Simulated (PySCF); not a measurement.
The 20-electron isoelectronic series, non-relativistic

All values are computed (PySCF 2.14, energy differences of UHF-based or UKS calculations, no spin-orbit coupling). Each ion has its own even-tempered basis scaled to its charge (16s10p7d4f3g for the first); frozen: [Ne]. Ionisation energies in eV, correlation energies of the ion in mhartree.

```tsv
ion	configuration	UHF	LDA	PBE	PBE0	r2SCAN	MP2 (outer shells)	E_corr MP2	NIST (with spin-orbit, Breit and QED)
Yb⁵⁰⁺	[Ar] 3d2 (3F)	4460.3	4458.5	4459.6	4460.2	4462.2	4459.3	-511.0	4502 ± 4 (t)
Lu⁵¹⁺	[Ar] 3d2 (3F)	4627.2	4625.3	4626.4	4627.0	4629.1	4626.1	-514.2	4673 ± 4 (t)
Hf⁵²⁺	[Ar] 3d2 (3F)	4797.2	4795.2	4796.4	4797.0	4799.1	4796.1	-516.5	4846 ± 4 (t)
W⁵⁴⁺	[Ar] 3d2 (3F)	5145.9	5143.8	5145.0	5145.6	5147.9	5144.7	-523.0	5209 ± 4 (s)
Os⁵⁶⁺	[Ar] 3d2 (3F)	5506.7	5504.4	5505.7	5506.4	5508.7	5505.5	-529.7	5575 ± 5 (t)
Pt⁵⁸⁺	[Ar] 3d2 (3F)	5879.6	5877.1	5878.6	5879.2	5881.6	5878.3	-534.8	5959 ± 6 (t)
Hg⁶⁰⁺	[Ar] 3d2 (3F)	6264.8	6262.2	6263.7	6264.3	6266.8	6263.4	-542.9	6356 ± 10 (t)
Pb⁶²⁺	[Ar] 3d2 (3F)	6661.8	6659.1	6660.7	6661.4	6663.9	6660.4	-548.5	6767 ± 15 (t)
Po⁶⁴⁺	[Ar] 3d2 (3F)	7071.2	7068.3	7070.0	7070.7	7073.3	7069.7	-554.1	7191 ± 24 (t)
Rn⁶⁶⁺	[Ar] 3d2 (3F)	7492.4	7489.4	7491.1	7491.8	7494.5	7490.8	-559.4	7630 ± 40 (t)
```

Each ion has its own basis, so a series isn't perfectly smooth.

NIST values marked (s) are semi-empirical, (t) theoretical. Open shells are high-spin determinants of the terms that Hund's rules give.

All relativistic terms are absent from the calculated values; where these lie close to NIST, scalar and spin-orbit shifts of opposite sign can cancel.
